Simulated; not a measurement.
Reactions of CH$_{5}$AlF$_{2}$OSi, SMILES `F[SiH](F)C[O][AlH2]`.

Calculated with an electronic-structure code (gas phase, PBE0-D4/def2-TZVP geometries, no zero-point term in ΔE). CCSD(T)/CBS adds triple-zeta CCSD(T) − MP2 to the extrapolated MP2 energy (def2 sets, frozen cores). This one scheme is used for every species. DFT in def2-TZVPP. For Br outer-core shells are correlated without core-valence functions, which leaves a few kJ/mol of doubt a bond. Scalar relativity is left out up to krypton. One conformer a species, not always the lowest. Close contacts that the SMILES don't draw, and that count in the energies: S···Al 2.50 Å in `[AlH2][O]CS[SiH3]`.

```tsv
reaction	PBE-D4 (eV)	CCSD(T)/CBS(def2) (eV)
`F[SiH](F)C[O][AlH2]` + `O[SiH](O)O` → `O[SiH](O)O[SiH](F)F` + `C[O][AlH2]`	-1.39	-1.57
`F[SiH](F)C[O][AlH2]` + `[SiH3]S` → `[AlH2][O]CS[SiH3]` + `F[SiH2]F`	0.00	0.09
`F[SiH](F)C[O][AlH2]` + `BO` → `BOC[SiH](F)F` + `[OH][AlH2]`	-0.05	-0.08
`F[SiH](F)C[O][AlH2]` + HBr → `F[SiH](F)Br` + `C[O][AlH2]`	-1.05	-1.10
`F[SiH](F)C[O][AlH2]` → `F[Si]F` + `C[O][AlH2]`	1.30	1.39
```

Largest T1 diagnostic: 0.015, for `F[Si]F`.

Wall times of runs on species here: PBE0-D4/def2-TZVP vibrational analysis (10 runs), 3.5 s to 1.8 min each. They ran on 2 to 4 threads of AMD EPYC 7R13 or Arm Neoverse V2 (where recorded), plus one NVIDIA H100 GPU for one of the runs. Some shared hosts and GPUs; development build.
